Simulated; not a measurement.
An input meant for the cluster Ge5H3 (charge 0, doublet; atoms displaced at random, 0.03 Å in each coordinate).

```yaml
crystal:
  periodic: [false, false, false]
  atoms:
    - {symbol: Ge, position_ang: [1.196070, 1.113468, 1.283714]}
    - {symbol: Ge, position_ang: [1.286108, 0.163066, -1.422695]}
    - {symbol: Ge, position_ang: [0.766255, -1.163106, 0.645731]}
    - {symbol: Ge, position_ang: [-1.570641, -1.465512, 0.083093]}
    - {symbol: Ge, position_ang: [-0.990240, 0.902547, 0.136007]}
    - {symbol: H, position_ang: [-2.460551, -1.881032, 1.287367]}
    - {symbol: H, position_ang: [2.012073, 1.372288, -0.481014]}
    - {symbol: H, position_ang: [-0.259814, 0.943187, -1.486373]}
basis:
  gaussian: {orbitals: def2-TZVPD}
magnetization: {spin_polarized: true, initial_magnetization: 1}
hamiltonian: {xc: {name: M06-2X}}
scf: {omitted_lower_state_checks: [starts]}
output: {forces: true}
```

```sh
$ dft run in.yaml --threads 4 --pin off --events-out ev --progress --plain --max-ram 4787MiB
```

It prints (some lines left out):

```
Error: YAML parse error: error: line 15 column 19: hamiltonian.xc: no functional is named "M06-2X"; the names, which are not case-sensitive, are SVWN5, SPW92, PBE, PBE0, PBEsol, revPBE, revPBE0, RPBE, rPW86-PBE, HSE06, wPBEh, LC-wPBE, HISS, HF, BLYP, B3LYP, B3LYP5, BHLYP, CAM-B3LYP, r2SCAN, r2SCANh, r2SCAN0, r2SCAN50, B97, wB97, wB97X, wB97X-V, B97M-V, wB97M-V, B2PLYP, B2GP-PLYP, PBE0-DH, PBE-QIDH
13 |   gaussian: {orbitals: def2-TZVPD}
14 | magnetization: {spin_polarized: true, initial_magnetization: 1}
15 | hamiltonian: {xc: {name: M06-2X}}
16 | scf: {omitted_lower_state_checks: [starts]}
17 | output: {forces: true}
```

In this input the method's name isn't one that the program takes here. The input was rejected before any iteration.

The calculation behind this (8 atoms in its input) lasted 0.05 s of wall time on 4 threads of Intel Xeon at 2.5 GHz. The host was shared, and the program was a development build.
